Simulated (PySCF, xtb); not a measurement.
C2H5FO2Si, SMILES C1OC([SiH3])(O1)F.

GFN2-xTB run with xtb 6.7.1 at its own geometry gives an orbital gap of 5.18 eV and a dipole moment of 2.47 D.

The structure is a stationary point at B3LYP-D3(BJ)/def2-SVP. The structure was generated by enumeration, and PubChem lists no compound with its InChIKey, so it may never have been made.

Q: What does r2SCAN/def2-TZVP in PySCF give? (An estimate is asked for; the answer gives what the named calculation found.)

A: gap 6.56 eV (levels -6.86 and -0.30 eV), dipole 1.77 D.
